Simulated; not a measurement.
## Competing steps

Reactants: CH₅BO₂ ([CH3][O][BH][OH]) (brackets give SMILES or just the links). Saddle points were found for several chosen steps; others may exist. Gas-phase electronic energies, without zero-point energy, by CCSD(T) at an estimated basis limit (MP2 extrapolated from triple and quadruple zeta, plus CCSD(T) − MP2 in triple zeta); the program, def2-TZVPP and QZVPP, frozen cores, on PBE0-D4/def2-TZVP structures. Extrapolation: Hartree–Fock as exp(−7.88 √X), correlation as X^−2.97. No counterpoise correction.

(1) Rank the steps by the energy of their saddle points, lowest first, and give each saddle's height above the lowest. (To be estimated.)
A. 1,2-elimination, to CH₄O ([CH3][OH]) + BHO ([BH][O]), still joined by a dative B–O bond (breaks or loosens B–O, H–O; forms H–O)
B. ring closure by C–H transfer, to CH₃BO ([BH]1[CH2][O]1) + H₂O, still joined by a dative B–O bond (breaks or loosens B–O, C–H; forms B–C, H–O)

(2) Does the lowest of these saddles lead to the lowest end structure (the products still in contact)? (A judgement: the text doesn't fix the answer.)

T1 diagnostic: at most 0.016.

For scale, one of the runs: CCSD(T)/def2-TZVPP, 194 basis functions, launched by `dft run in.yaml --threads 2 --pin off --events-out ev --progress --plain --max-ram 4352MiB`. Time: 48 s of wall clock on 2 CPU threads of an Intel Xeon Platinum 8175M; the host was shared. Peak host memory: 2.4 GiB.

Results:

(1) The calculation gives: A (0.0 kJ/mol), B (141.4 kJ/mol). Heights count from the lowest.

The lowest of these saddles lies at 220.0 kJ/mol relative to the reactant.

(2) By the calculation: Yes. Relative to the reactant, the ends lie at 177.0 (CH₄O ([CH3][OH]) + BHO ([BH][O])); 275.8 (CH₃BO ([BH]1[CH2][O]1) + H₂O) kJ/mol.
